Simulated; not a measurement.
The numbers below are computed, except where a source is named.
Species: the neon ion Ne+. Configuration: [He] 2s2 2p5. Level of theory: scalar-relativistic Kohn-Sham, PBE, spin-polarised, spherical densities, finite nucleus; open shells are filled with parallel spins first; Fermi nuclear charge, rms radius 3.0055 fm (a radial shooting solver on a logarithmic mesh with Libxc functionals).

Local quantities along the radius. ELF = 1/(1 + alpha^2) is the electron localisation function; alpha = (tau - tau_W)/tau_unif compares the Pauli kinetic energy density with that of the uniform gas (summed over spins). tau is taken from the large components.

r (bohr),ELF,alpha
0.005016,1.000,0.005063
0.005566,1.000,0.005125
0.006176,1.000,0.005197
0.006853,1.000,0.005281
0.007604,1.000,0.005379
0.008437,1.000,0.005493
0.009362,1.000,0.005624
0.01039,1.000,0.005775
0.01143,1.000,0.005936
0.01269,1.000,0.006136
0.01408,1.000,0.006367
0.01562,1.000,0.006636
0.01733,1.000,0.006950
0.01923,1.000,0.007317
0.02134,1.000,0.007750
0.02368,1.000,0.008261
0.02628,1.000,0.008871
0.02916,1.000,0.009604
0.03235,1.000,0.01049
0.0359,1.000,0.01157
0.03983,1.000,0.01291
0.0442,1.000,0.01458
0.04904,1.000,0.01670
0.05441,1.000,0.01941
0.0599,0.999,0.02264
0.06646,0.999,0.02723
0.07375,0.999,0.03342
0.08183,0.998,0.04195
0.0908,0.997,0.05397
0.1007,0.995,0.07129
0.1118,0.991,0.09687
0.124,0.982,0.1356
0.1376,0.963,0.1955
0.1527,0.922,0.2899
0.1695,0.838,0.4397
0.188,0.687,0.6746
0.2086,0.487,1.026
0.2315,0.309,1.495
0.2569,0.200,1.999
0.285,0.155,2.336
0.3138,0.156,2.330
0.3482,0.201,1.993
0.3863,0.302,1.521
0.4286,0.449,1.107
0.4756,0.601,0.8150
0.5278,0.716,0.6299
0.5856,0.789,0.5178
0.6498,0.830,0.4521
0.721,0.852,0.4166
0.8,0.861,0.4025
0.8877,0.859,0.4059
0.985,0.846,0.4261
1.093,0.822,0.4652
1.213,0.782,0.5282
1.346,0.720,0.6237
1.493,0.630,0.7661
1.644,0.521,0.9595
1.824,0.382,1.272
2.024,0.245,1.756
2.245,0.135,2.526
2.491,0.065,3.800
2.765,0.027,6.002
3.068,0.010,10.01
3.404,0.003,17.73

On this mesh the ELF has minima near r = 0.29 bohr, which separate the shells, and maxima near 0.80 (0.86).

The run behind this took 0.08 s on one thread of Arm Neoverse V2. The host was shared with other jobs, which can slow a run.
